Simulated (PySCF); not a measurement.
**Two-component Hartree-Fock for Rn⁷²⁺ (radon, charge +72)**

Start: [Ne] 3s2 3p2; 3p1/2 filled at m_j = -1/2, +1/2. Calculated with PySCF 2.14 in an uncontracted even-tempered set (17 s from 27 bohr⁻², ratio 2.4; 14 p from 35 bohr⁻², ratio 2.4; 4 d from 120 bohr⁻², ratio 2.6; 4 f from 170 bohr⁻², ratio 2.6): generalised Hartree-Fock with the X2C-1e Hamiltonian and a Gaussian nucleus; one run each with spin-orbit coupling (SO) switched off, then screened by Boettger's factors.

```tsv
spinor shell	electrons	ε, spin-free (eV)	ε, screened SO (eV)	weight of nominal j (screened SO)	rms radius, screened SO (bohr)
1s1/2	2	-105560.5	-105484.9	1.000	0.0169
2s1/2	2	-24448.3	-24417.3	1.000	0.0674
2p1/2	2	-21733.3	-23784.1	1.000	0.0566
2p3/2	4	-21733.3	-20943.9	1.000	0.0651
3s1/2	2	-9847.7	-9835.8	1.000	0.162
3p1/2	2	-9094.8	-9620.8	1.000	0.153
```

| quantity | spin-free | screened SO |
| --- | --- | --- |
| E (hartree) | -16912.20898 | -16992.87853 |
| M_J | 0 | 0 |
| ⟨J²⟩ | 2.000 | 0.000 |
| ⟨L²⟩ | 2.000 | 1.368 |
| ⟨S²⟩ | 2.000 | 1.368 |

Breit and QED terms are absent; they matter most for the inner s and p1/2 levels.

Densities and radii are taken from the X2C orbitals without a picture-change correction, which distorts them close to the nucleus.

Without spin-orbit coupling the j labels of p, d and f shells carry no meaning; the spin-free column gives the mean over the occupied spinors of each nl shell.

Time and hardware: of two timed runs behind this, the shorter needed 4.3 s of wall time and the longer 7.9 s, on one thread of Arm Neoverse V1. The hosts were shared with other jobs. Work shared with other runs, such as the integrals, isn't counted.
